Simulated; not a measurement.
Values are calculated unless marked as measured or tabulated.
Problem. The francium ion Fr+, [Rn]. Level of theory: non-relativistic Kohn-Sham, PBE, spin-polarised, spherical densities, point nucleus (a radial shooting solver on a logarithmic mesh with Libxc functionals). Every spin shell is full or empty, so the densities are truly spherical. Functionals are evaluated on that one density, not self-consistently. Rank these exchange functionals by their error against the exact value of the orbitals, and give that value: LDA, PBE, PBEsol, revPBE, PW86, WC, SOGGA, APBE, SCAN, TASK.

Solution. Exact: -394.255 hartree. From best to worst, with 100 (|E| - |E exact|)/|E exact| (equal figures are ties): SCAN +0.01, APBE +0.18, revPBE -0.30, PBE -0.38, PW86 -0.46, WC -0.64, PBEsol -1.78, TASK -1.79, SOGGA -1.79, LDA -3.71.

Timing: the calculation behind this took 0.31 s on one thread (processor not recorded).
